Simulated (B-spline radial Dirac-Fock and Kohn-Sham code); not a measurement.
# X-ray emission lines of Ra³⁵⁺

System: Ra³⁵⁺ in the configuration 1s2 2s2 2p6 3s2 3p6 3d10 4s2 4p6 4d10 4f7.

The run's input, task.json:

```json
{"items": [{
  "Z": 88,
  "q": 35,
  "cfg": [[1, 0, 2], [2, 0, 2], [2, 1, 6], [3, 0, 2], [3, 1, 6], [3, 2, 10], [4, 0, 2], [4, 1, 6], [4, 2, 10], [4, 3, 7]],
  "A": 226,
  "rrms": 5.7211,
  "do": ["binding"]
}]}
```

Launch: `python xray_run.py task.json out`

Level of theory: ΔSCF Dirac-Fock with Breit, self-energy and vacuum polarisation, finite nucleus, configuration average; a B-spline atomic structure program. A line energy is the difference of two single-hole energies; the list is a selection of electric-dipole transitions between resolved j subshells. The model has no electron correlation.

```csv
line,energy (eV),wavelength (Å)
Kβ2',103175.9,0.12017
Kβ2'',102977.3,0.12040
Kβ1,100153.2,0.12379
Kβ3,99448.7,0.12467
Kα1,88473.2,0.14014
Kα2,85432.6,0.14513
Lγ3,18496.5,0.67031
Lγ2,18297.9,0.67759
Lγ1,17987.7,0.68927
Lγ5,17393.1,0.71283
Lβ3,15473.7,0.80126
Lβ1,15255.3,0.81273
Lβ2,14985.8,0.82735
Lβ15,14947.2,0.82948
Lβ4,14769.3,0.83947
Lβ6,14352.6,0.86385
Lη,13678.9,0.90639
Lα1,12358.7,1.0032
Lα2,12214.7,1.0150
Lℓ,10638.3,1.1654
Mγ,3305.8,3.7505
Mζ1,2344.0,5.2895
Mζ2,2289.4,5.4156
```

Values without a named source are computed, but for edge energies of neutral atoms, which are taken from tables.
